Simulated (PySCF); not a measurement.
B(CF3)(H)(OMe) (C₂H₄BF₃O), SMILES C(F)(BOC)(F)F. Atoms are numbered in the order given.

```xyz
11

B     -0.2183    -0.2729     1.1539
C      0.6073     0.5037     0.0000
F     -0.1804     1.3856    -0.6511
F      1.0803    -0.3535    -0.9266
F      1.6523     1.1868     0.4700
H      0.0688    -0.1252     2.3154
O     -1.2267    -1.0873     0.8554
C     -1.7076    -1.3917    -0.4395
H     -1.1768    -2.2705    -0.8337
H     -2.7754    -1.6325    -0.3525
H     -1.5805    -0.5506    -1.1353
```

Geometry optimised at PBE0-D3(BJ)/def2-SVP. The values are those of a single conformer.

Method: HF/def2-TZVP in PySCF.

ESP charges are fitted to the potential on shells at 1.4 to 2.0 van der Waals radii. Atomic charges (e):

| atom | Mulliken | Löwdin | meta-Löwdin | ESP fit | IAO |
|---|---|---|---|---|---|
| B1 | 0.27 | -0.39 | 0.33 | 0.38 | 0.39 |
| C2 | 0.58 | -0.52 | 0.79 | 0.63 | 0.79 |
| F3 | -0.26 | 0.14 | -0.33 | -0.24 | -0.34 |
| F4 | -0.26 | 0.14 | -0.33 | -0.24 | -0.34 |
| F5 | -0.25 | 0.16 | -0.32 | -0.27 | -0.33 |
| H6 | 0.03 | 0.06 | -0.01 | -0.12 | -0.01 |
| O7 | -0.36 | 0.32 | -0.42 | ? | -0.44 |
| C8 | -0.12 | -0.25 | -0.03 | ? | -0.12 |
| H9 | 0.12 | 0.11 | 0.11 | ? | 0.13 |
| H10 | 0.13 | 0.11 | 0.11 | ? | 0.14 |
| H11 | 0.13 | 0.11 | 0.10 | ? | 0.13 |

Complete the blanks. (An estimate is asked for; the answer gives what the named calculation found.)


- O7, ESP fit: -0.32
- C8, ESP fit: -0.21
- H9, ESP fit: 0.13
- H10, ESP fit: 0.14
- H11, ESP fit: 0.11

Give the Mayer and Wiberg (Löwdin basis) orders of the bonds. (Estimate from the structure and the level; the computed values follow.)


| bond | Mayer | Wiberg |
|---|---|---|
| B1–C2 | 0.94 | 1.03 |
| C2–F3 | 0.99 | 1.66 |
| C2–F4 | 0.99 | 1.67 |
| C2–F5 | 1.03 | 1.71 |
| B1–H6 | 0.99 | 0.89 |
| B1–O7 | 1.35 | 1.98 |
| O7–C8 | 0.84 | 1.35 |
| C8–H9 | 0.98 | 0.94 |
| C8–H10 | 0.98 | 0.94 |
| C8–H11 | 0.99 | 0.93 |
